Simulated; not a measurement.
Neutral seaborgium, configuration [Rn] 5f14 6d4 7s2 (the NIST ground configuration). Method: scalar-relativistic Kohn-Sham, PBE, spin-polarised, spherical densities, point nucleus; open shells are filled with parallel spins first (spin-orbit coupling, left out, can overturn this in heavy ions); hard spherical wall at 10 bohr; computed with a radial shooting solver on a logarithmic mesh with Libxc functionals.

Normalised radial functions P(r) = r R(r), r in bohr:

| r | 6p up | 6d down |
|---|---|---|
| 0.0006507 | 0.0022 | 0.0000 |
| 0.000889 | 0.0036 | 0.0000 |
| 0.001224 | 0.0058 | 0.0000 |
| 0.001673 | 0.0093 | 0.0001 |
| 0.002303 | 0.0152 | 0.0001 |
| 0.003147 | 0.0241 | 0.0003 |
| 0.004333 | 0.0382 | 0.0007 |
| 0.00592 | 0.0587 | 0.0015 |
| 0.008153 | 0.0885 | 0.0034 |
| 0.01114 | 0.1258 | 0.0072 |
| 0.01534 | 0.1677 | 0.0152 |
| 0.02095 | 0.1973 | 0.0300 |
| 0.02886 | 0.1878 | 0.0563 |
| 0.03942 | 0.1063 | 0.0938 |
| 0.05429 | -0.0595 | 0.1352 |
| 0.07417 | -0.2305 | 0.1501 |
| 0.1021 | -0.2467 | 0.0941 |
| 0.1395 | 0.0059 | -0.0456 |
| 0.1922 | 0.3347 | -0.1890 |
| 0.2625 | 0.2662 | -0.1622 |
| 0.3615 | -0.2647 | 0.0852 |
| 0.4979 | -0.5308 | 0.3031 |
| 0.6802 | -0.0097 | 0.1881 |
| 0.9367 | 0.7708 | -0.2149 |
| 1.28 | 1.0096 | -0.5715 |
| 1.762 | 0.6970 | -0.6896 |
| 2.407 | 0.2971 | -0.5967 |
| 3.315 | 0.0730 | -0.4154 |
| 4.529 | 0.0099 | -0.2410 |
| 6.238 | 0.0005 | -0.1097 |
| 8.521 | 0.0000 | -0.0299 |

6p up: eigenvalue -40.628 eV, 4 radial nodes at r = 0.0490, 0.139, 0.313, 0.683 bohr, <r> = 1.38 bohr, 90 % of the charge inside 1.99 bohr. 6d down (empty): eigenvalue -2.272 eV, 3 radial nodes at r = 0.128, 0.329, 0.800 bohr, <r> = 2.46 bohr, 90 % of the charge inside 4.01 bohr.

Timing: the run behind this took 0.45 s on one thread (processor not recorded).
